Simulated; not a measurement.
**Counterpoise correction, worked out**

The pair of BCl$_{3}$ (SMILES ClB(Cl)Cl, atoms 1–4) and CS$_{2}$ (SMILES S=C=S, atoms 5–7), both closed shells, in one local arrangement (a lower one may exist), relaxed at PBE0-D4/def2-TZVP:

```tsv
atom	x (Å)	y (Å)	z (Å)
Cl1	-1.4800	-0.7916	-2.1980
B2	-0.0251	-0.0765	-1.5715
Cl3	1.3503	-1.0757	-1.2146
Cl4	0.0631	1.6410	-1.3263
S5	-1.3240	-0.5550	1.7394
C6	0.0302	0.1010	2.1091
S7	1.3855	0.7568	2.4617
```

Computed with an electronic-structure code (basis: def2-TZVPPD); correlated methods freeze the cores.

CCSD(T) total energies in eV:

| system | geometry | basis functions | energy |
| --- | --- | --- | --- |
| pair | pair | all | -60888.30564 |
| BCl$_{3}$ | as in the pair | all (partner as ghosts) | -38207.42331 |
| CS$_{2}$ | as in the pair | all (partner as ghosts) | -22680.79326 |
| BCl$_{3}$ | as in the pair | its own | -38207.39764 |
| CS$_{2}$ | as in the pair | its own | -22680.77562 |
| BCl$_{3}$ | free (PBE0-D4 minimum) | its own | -38207.39771 |
| CS$_{2}$ | free (PBE0-D4 minimum) | its own | -22680.77650 |

Task: Work out the interaction energy with and without the counterpoise correction, the superposition error, and the binding energy from the relaxed fragments.

Result: Without correction: -60888.30564 − (-38207.39764) − (-22680.77562) = -0.13238 eV.
With correction (each fragment in the whole basis): -60888.30564 − (-38207.42331) − (-22680.79326) = -0.08907 eV = -2.05 kcal/mol.
The superposition error is the difference, 0.04331 eV, 33 % of the uncorrected value: each fragment borrows its partner's functions.
Deformation from the free shapes: 0.00007 eV for BCl$_{3}$ and 0.00088 eV for CS$_{2}$.
Binding energy from relaxed fragments: -0.08907 + 0.00007 + 0.00088 = -0.08812 eV = -2.03 kcal/mol (electronic, without zero-point energy; negative means bound). For comparison, the corrected interaction energy by CCSD(T) at an estimated basis limit (MP2 extrapolated from triple and quadruple zeta, plus CCSD(T) − MP2 in triple zeta) is -0.120 eV; triple zeta with the correction binds less.

No T1 diagnostic of these runs exceeds 0.021.

For scale, one of the runs: CCSD(T)/def2-TZVPPD, 329 basis functions, launched by `dft run in.yaml --threads 2 --pin off --events-out ev --progress --plain --max-ram 22528MiB --backend cuda --devices 0, --max-vram 18GiB`. Time: 6 s of wall clock on 2 CPU threads of an AMD EPYC 7R13 and a share of one NVIDIA H100; the host was shared. Peak host memory: 1.5 GiB.
